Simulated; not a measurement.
Values are calculated unless marked as measured or tabulated.
Species: Cm LXXXIV. Configuration: [Ne] 3s2 3p1 (the NIST ground configuration). Level of theory: non-relativistic Kohn-Sham, PBE, spin-unpolarised, spherical densities, point nucleus; relativity is left out, which matters for an element this heavy (a radial shooting solver on a logarithmic mesh with Libxc functionals).

Unscreened Slater integrals over Kohn-Sham orbitals (hartree).

integral     value
F0(3p,3p)   6.3605
F2(3p,3p)   3.1955
F0(3p,3s)   6.1348
G1(3p,3s)   3.8506
F0(3p,2p)   8.3493
F2(3p,2p)   2.2336
G0(3p,2p)  0.86667
G2(3p,2p)  0.97692
F0(3p,2s)   8.0295
G1(3p,2s)  0.72043
F0(3s,3s)   5.9558
F0(3s,2p)   7.7905
G1(3s,2p)  0.83164
F0(3s,2s)   7.5729
G0(3s,2s)  0.65800
F0(2p,2p)   16.628
F2(2p,2p)   8.0033
F0(2p,2s)   14.937
G1(2p,2s)   8.2384
F0(2s,2s)   13.904

Derived for the open shells (J is the average intra-shell exchange parameter used in DFT+U). 3p: J = F2/5 = 0.6391 hartree.

The run behind this took 0.03 s of wall time on one thread (processor not recorded).
